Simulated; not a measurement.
Total energies of Nb(NMe)(NMe2)3 (C₇H₂₁N₄Nb) from the program at PBE0-D4/def2-TZVP, gas phase (1 Eh = 27.2114 eV = 2625.5 kJ/mol). The reference geometry is relaxed at PBE-D4/def2-SVP.

Cartesian coordinates in Å:
```
Nb -0.2023 0.0427 -0.1807
N -1.5089 0.3171 -1.3503
C -2.5547 0.5367 -2.2872
H -2.2872 1.3241 -3.0314
H -2.7972 -0.3877 -2.8634
H -3.4970 0.8664 -1.7882
N -0.9321 0.4747 1.6528
C -2.1820 1.1231 1.9911
C -0.1976 0.0298 2.8200
H -2.8571 0.4493 2.5759
H -2.7196 1.4324 1.0742
H -2.0199 2.0357 2.6169
H 0.7410 -0.4954 2.5351
H 0.0938 0.8786 3.4875
H -0.7872 -0.6892 3.4418
N 1.3218 1.2716 -0.6781
C 1.4820 2.0599 -1.8823
C 2.3791 1.5003 0.2860
H 1.5054 3.1568 -1.6633
H 0.6477 1.8700 -2.5846
H 2.4369 1.8187 -2.4122
H 2.2168 0.9117 1.2161
H 3.3848 1.2129 -0.1101
H 2.4430 2.5730 0.5967
N 0.3375 -1.8988 -0.3228
C -0.3344 -2.9668 -1.0335
C 1.5905 -2.3215 0.2697
H 0.3004 -3.3866 -1.8535
H -1.2764 -2.6003 -1.4850
H -0.5887 -3.8200 -0.3566
H 2.1054 -1.4773 0.7796
H 1.4492 -3.1262 1.0335
H 2.3070 -2.7156 -0.4935
```

```json
{"state": "charge 0 singlet", "geometry": "reference", "energy (Eh)": "-555.05764"}
{"state": "charge 1 doublet", "geometry": "reference", "energy (Eh)": "-554.80434"}
{"state": "charge -1 doublet", "geometry": "reference", "energy (Eh)": "-555.01527"}
{"state": "charge -1 doublet", "geometry": "relaxed at PBE-D4/def2-SVP", "energy (Eh)": "-555.04794"}
{"state": "free Nb atom (sextet)", "geometry": "–", "energy (Eh)": "-56.81952"}
{"state": "free N atom (quartet)", "geometry": "–", "energy (Eh)": "-54.54382"}
{"state": "free C atom (triplet)", "geometry": "–", "energy (Eh)": "-37.80537"}
{"state": "free H atom (doublet)", "geometry": "–", "energy (Eh)": "-0.50104"}
```

In the def2 sets Nb takes a core potential; there is no spin–orbit coupling. Single mean-field runs in def2-TZVP are fitted with def2-universal-jkfit.

Q: Work out the vertical ionisation energy to the doublet.

A: E(charge 1 doublet) − E(charge 0 singlet) = -554.80434 − (-555.05764) = 0.25330 Eh = 6.89 eV. For comparison, −ε of the highest occupied level is 5.56 eV at this level, 1.33 eV less.

Q: Work out the vertical electron affinity, to the doublet.

A: E(charge 0 singlet) − E(charge -1 doublet) = -555.05764 − (-555.01527) = -0.04237 Eh = -1.15 eV; negative, so the extra electron isn't bound. The basis lacks diffuse functions, which makes affinities too small.

Q: Give the fundamental gap IE − EA, the Mulliken electronegativity (IE + EA)/2 and the hardness (IE − EA)/2.

A: From the values in Eh: IE − EA = 0.25330 − (-0.04237) = 0.29567 Eh = 8.05 eV; (IE + EA)/2 = 2.87 eV; (IE − EA)/2 = 4.02 eV. The HOMO–LUMO gap of the same run is 5.53 eV, 2.52 eV smaller than the fundamental gap.

Q: How much does the charge -1 doublet relax, and what is the adiabatic electron affinity?

A: Relaxation: -555.01527 − (-555.04794) = 0.03267 Eh = 0.89 eV. Adiabatic electron affinity: -0.00970 Eh = -0.26 eV, without zero-point energy. 

Q: What is the binding energy per atom against free atoms?

A: Atoms: 1 × (-56.81952) + 4 × (-54.54382) + 7 × (-37.80537) + 21 × (-0.50104) = -550.15423 Eh. Binding: -550.15423 − (-555.05764) = 4.90341 Eh = 133.43 eV, or 4.04 eV for each of 33 atoms (no zero-point energy, no counterpoise term).

At PBE0-D4/def2-TZVP the highest occupied level of the charge -1 doublet lies above zero (up to 2.28 eV). By energy differences it is unbound by 1.15 eV (vertical, against the charge 0 singlet, at PBE0-D4/def2-TZVP) and held by the finite basis. At PBE0-D4/def2-TZVP the highest occupied level of the relaxed charge -1 doublet lies above zero (up to 0.48 eV). By energy differences it is unbound by 0.26 eV (each at its own geometry, against the charge 0 singlet, at PBE0-D4/def2-TZVP) and held by the finite basis.

Cost: 4 timed runs behind this (PBE0-D4/def2-TZVP single point; inputs of 33 atoms) took 3.7 to 11 s of wall time each, on one NVIDIA H100 GPU, with 2 threads of AMD EPYC 7R13. Launch command: `dft run in.yaml --threads 2 --pin off --events-out ev --progress --plain --max-ram 22528MiB --backend cuda --devices 0, --max-vram 18GiB`. The hosts and some GPUs were shared with other jobs. The program was a development build.
